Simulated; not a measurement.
```xyz
8

C    -0.4998   -1.0674    0.1588
As    0.1798    0.6457    0.8483
Se    0.7987    1.6644   -1.2145
H    -0.6097   -1.7546    1.0007
H     0.1663   -1.5013   -0.5844
H    -1.4784   -0.8914   -0.2871
H     1.5910    0.1331    1.1125
H    -0.1479    2.7716   -1.0341
```

Total charge 0; spin multiplicity 1.

(1) List the PBE0/def2-TZVPP orbital energies in eV. (Estimate.)

Answers

(1) Computed: Occupied: -12361.48, -11598.65, -1584.28, -1469.17, -1421.31, -1421.29, -1421.23, -1312.64, -1312.61, -1312.58, -278.43, -214.69, -192.52, -158.27, -158.20, -157.99, -139.24, -139.17, -139.06, -58.29, -58.27, -58.10, -58.04, -58.01, -45.68, -45.66, -45.56, -45.52, -45.48, -20.64, -19.32, -16.02, -11.97, -11.93, -10.63, -9.90, -9.26, -7.33, -6.79. Lowest empty: -0.75, 0.14, 0.73, 1.31, 2.30, 3.04, 3.11, 4.53.
